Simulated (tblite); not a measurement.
Compound: C9H18Ge.
Structure used (GFN2-xTB), in Å, numbered top down from 1:
```
atom  x, y, z in Å
C1    -1.4592    2.3208   -0.3747
C2    -1.9395    0.9210   -0.0220
C3    -0.9284   -0.1573   -0.3970
C4    -1.4241   -1.5578   -0.0353
C5    -2.6556   -1.9952   -0.8220
Ge6    0.8692    0.1423    0.4724
C7     2.1054    1.4965   -0.3237
C8     3.3355    0.7048   -0.6437
C9     3.3747   -0.5992   -0.4302
C10    2.1892   -1.3167    0.1382
H11   -1.1835    2.3731   -1.4262
H12   -0.5898    2.5869    0.2262
H13   -2.2421    3.0526   -0.1877
H14   -2.8804    0.7315   -0.5438
H15   -2.1372    0.8662    1.0513
H16   -0.7634   -0.1187   -1.4791
H17   -1.6459   -1.5922    1.0345
H18   -0.6219   -2.2762   -0.2264
H19   -2.4774   -1.9006   -1.8913
H20   -2.8892   -3.0352   -0.6044
H21   -3.5234   -1.3950   -0.5624
H22    0.6772    0.3823    1.9657
H23    2.3460    2.3146    0.3561
H24    1.7089    1.9494   -1.2339
H25    4.1808    1.2369   -1.0588
H26    4.2531   -1.1855   -0.6651
H27    2.4728   -1.8671    1.0359
H28    1.8273   -2.0548   -0.5808
```

Computed with GFN2-xTB (tblite): harmonic, unscaled wavenumbers at the GFN2-xTB geometry, gas phase. Against measured fundamentals such values can be off by several per cent, at times by over 20. Modes of hydrogen on germanium can be 10 to 20 % off. One conformer, not necessarily the lowest.

Harmonic wavenumbers (cm⁻¹): 32.3, 40.5, 63.9, 86.3, 91.2, 127.4, 182.8, 191.7, 220.9, 250.8, 290.6, 341.9, 349.1, 362.8, 438.9, 523.2, 565.1, 573.3, 616.3, 634.8, 683.1, 752.3, 769.5, 792.5, 801.3, 837.8, 906.7, 908.0, 966.0, 968.9, 1013.8, 1020.8, 1053.9, 1078.0, 1088.4, 1092.9, 1103.4, 1128.5, 1130.5, 1156.8, 1198.8, 1212.5, 1226.7, 1244.4, 1274.9, 1303.5, 1322.0, 1341.0, 1354.1, 1408.5, 1413.9, 1441.6, 1447.6, 1483.6, 1488.1, 1495.6, 1498.8, 1504.1, 1511.9, 1716.6, 1848.8, 2906.0, 2936.5, 2944.6, 2945.2, 2955.9, 2962.8, 2967.1, 2969.7, 2970.9, 3001.7, 3021.7, 3027.8, 3030.6, 3030.9, 3043.3, 3045.3, 3059.2.

A = 1549, B = 672.0, C = 522.3 MHz; mass 200.062 u (most abundant isotopes); point group C1, symmetry number 1.

**Question.** What is the zero-point energy?

**Answer.** ½Σν̃ = 52897 cm⁻¹ = 151.24 kcal/mol.

**Question.** Give the ideal-gas entropy at 273.15 K and 1 bar in the rigid-rotor, harmonic-oscillator model (classical rotation).

**Answer.** Translation 41.38, rotation 30.50, vibration 41.35: S = 113.2 cal/(mol K).

**Question.** And Cp and H(273.15 K) − H(0)?

**Answer.** Cp = 47.75 cal/(mol K), of which vibrations give 39.80 (their classical limit is 78 R = 155.0); H(273.15 K) − H(0) = 7.85 kcal/mol without the zero-point energy, 5.68 from vibrations.

**Question.** What must be added to the electronic energy to get the Gibbs energy at 273.15 K and 1 bar?

**Answer.** ZPE + [H(273.15 K) − H(0)] − T·S = 151.24 + 7.85 − 30.93 = 128.16 kcal/mol.

**Question.** Blend soft modes into free rotors: weight 1/[1 + (100 cm⁻¹/ν̃)⁴] for the oscillator and the rest for a rotor with moment μB/(μ + B), μ = h/(8π²ν), B = 10⁻⁴⁴ kg m². What vibrational entropy results?

**Answer.** 36.76 cal/(mol K) in place of 41.35, which changes −T·S at 273.15 K by +1.25 kcal/mol.

**Question.** Which modes carry the vibrational entropy at 273.15 K?

**Answer.** 32.3 cm⁻¹: 5.51; 40.5 cm⁻¹: 5.06; 63.9 cm⁻¹: 4.16; 86.3 cm⁻¹: 3.57; 91.2 cm⁻¹: 3.46; 127.4 cm⁻¹: 2.82 cal/(mol K); the other 72 give 16.77 together.

**Question.** How do the functions run with temperature in this model?

**Answer.** 
```tsv
T (K)	S (cal/(mol K))	Cp (cal/(mol K))	H − H(0) (kcal/mol)	G − H(0) (kcal/mol)	ln q(vib)
150	90.3	30.9	3.03	-10.51	5.49
250	109.1	44.4	6.78	-20.51	9.46
298.15	117.6	51.5	9.09	-25.97	11.31
400	134.8	66.3	15.09	-38.82	15.15
600	166.5	90.1	30.88	-69.00	22.56
900	207.8	113.6	61.72	-125.33	33.14
```

q(vib) and H(0) count from the zero-point level.

Hindered rotation and anharmonicity are outside this model. Other conformers, if any are populated, would add a mixing term that is left out. The structure is chiral; the term R ln 2 for an equal mix with its mirror image is left out.

The GFN2-xTB harmonic vibrations run behind this (28 atoms in its input) took 7.2 s of wall time on one thread of Intel Xeon at 2.5 GHz. The host was shared, so the time is rough.
